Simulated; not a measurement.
Si3+, 11 electrons, occupied as [Ne] 3s1.

Method: Dirac Kohn-Sham, BLYP, spin-unpolarised, spherical densities, point nucleus; computed with a radial shooting solver on a logarithmic mesh with Libxc functionals.

Energy parts (Ry):
total: -575.77506
kinetic: 577.57741
electron-nucleus: -1345.38026
Hartree: 231.98380
exchange-correlation: -39.95601

Orbitals (lengths in bohr, moments of r in powers of bohr; <r^-3> diverges for s and p1/2):
[
 {"orbital": "1s1/2", "occ.": "2", "eigenvalue (Ry)": "-134.1205", "<r^2>": "0.01667", "<r^-3>": "-", "small-component weight": "2.46e-03"},
 {"orbital": "2s1/2", "occ.": "2", "eigenvalue (Ry)": "-12.91341", "<r^2>": "0.3833", "<r^-3>": "-", "small-component weight": "3.51e-04"},
 {"orbital": "2p1/2", "occ.": "2", "eigenvalue (Ry)": "-9.73664", "<r^2>": "0.3576", "<r^-3>": "-", "small-component weight": "3.30e-04"},
 {"orbital": "2p3/2", "occ.": "4", "eigenvalue (Ry)": "-9.68841", "<r^2>": "0.3604", "<r^-3>": "48.53", "small-component weight": "3.28e-04"},
 {"orbital": "3s1/2", "occ.": "1", "eigenvalue (Ry)": "-2.91269", "<r^2>": "3.881", "<r^-3>": "-", "small-component weight": "6.26e-05"}
]

The highest occupied level is 3s1/2 at -39.629 eV. For comparison, the ionisation energy in NIST's Atomic Spectra Database is 45.142 eV (measured). In exact Kohn-Sham theory the highest level is minus the ionisation energy, but local and semilocal functionals leave it too shallow, through self-interaction and a potential that decays too fast; potentials with the right tail come closer.

Beside tabulated values, note that spin-unpolarised runs miss the spin-polarisation part of the exchange energy of open shells.

Time and hardware: the calculation behind this took 0.05 s of wall time on one thread (processor not recorded).
